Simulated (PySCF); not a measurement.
**C7H9P: full NMR table**

* Formula: C7H9P
* SMILES: C=Cc1c[pH]c(C)c1
* Point group of the computed structure: C1
* Carbon signals: 7
* Proton signals: 7

Numbering as in the mapped SMILES `[CH2:1]=[CH:2][c:3]1[cH:4][pH:5][c:6]([CH3:7])[cH:8]1`. Hydrogens are named by the atom that carries them. Ha(C1) is cis to C3; Hb(C1) is trans to C3.

- NMR shieldings at PBE0/pcSseg-1/GIAO
- geometry: GFN2-xTB
- code: PySCF
- one conformer, non-relativistic Hamiltonian, gas phase, fast rotation and ring inversion assumed for equivalent nuclei

δ = σ(ref) − σ, references computed at the same level: 1H (σref 31.72) and 13C (σref 186.93) vs TMS; H3PO4 for 31P (σref 318.38).

```tsv
carbon	δC, type	δH (multiplicity)	HMBC from (2–3 bonds)	span of the C tensor (ppm)
C1	120.6, CH2	Hb(C1) 5.54 (m); Ha(C1) 5.81 (m)	H(C2)	207
C2	141.8, CH	6.86 (m)	H(C8), H(C4), Ha(C1), Hb(C1)	219
C3	159.1, C	–	H(C8), H(C2), H(C4), Ha(C1), Hb(C1), H(P5)	198
C4	137.0, CH	6.41 (m)	H(C8), H(C2), H(P5)	186
C6	159.6, C	–	H(C8), H(C4), H(P5), H(C7)	216
C7	21.6, CH3	2.46 (m)	H(C8), H(P5)	37
C8	138.7, CH	7.38 (m)	H(C2), H(C4), H(P5), H(C7)	184
```

Other nuclei:
```
atoms  nucleus                    environment  δ (ppm)  σ (ppm)
H(P5)       1H  hydrogen on a ring phosphorus     5.01    26.71
   P5      31P                ring phosphorus    -66.5    384.9
```

δC 159.6, 159.1: unsaturated ring carbon. δC 141.8: alkene CH; as expected for a trigonal carbon in a double bond. δC 138.7, 137.0: unsaturated ring CH. δC 120.6: terminal =CH2 carbon; an sp2 carbon of a C=C bond. δC 21.6: methyl carbon on an unsaturated ring; saturated and bonded to C and H only.

Splittings by 31P in the carbon and heteronuclear signals aren't shown, as no couplings were computed. Shifts are as computed. Against solution values, carbons near 30 ppm lie about +3 ppm off and those near 130 ppm about +5 ppm. Of 1211 compounds with measured shifts, 218 miss one by over three times the rms of a fit or turn the order of signals round; such compounds aren't used in these exercises. Experimental scales use liquid or dissolved standards, which lie at an offset from isolated H3PO4. No couplings were computed; multiplicities are counted from neighbouring protons, with m where these are inequivalent, close in shift, in a saturated or five-membered ring or joined by F or P, and br s for small geminal =CH2 splittings.

The PBE0/pcSseg-1 NMR shielding run behind this (17 atoms in its input) needed 20 s on one thread of AMD EPYC 9R14, with a peak memory of 0.77 GiB. The host was shared, so the time is rough.
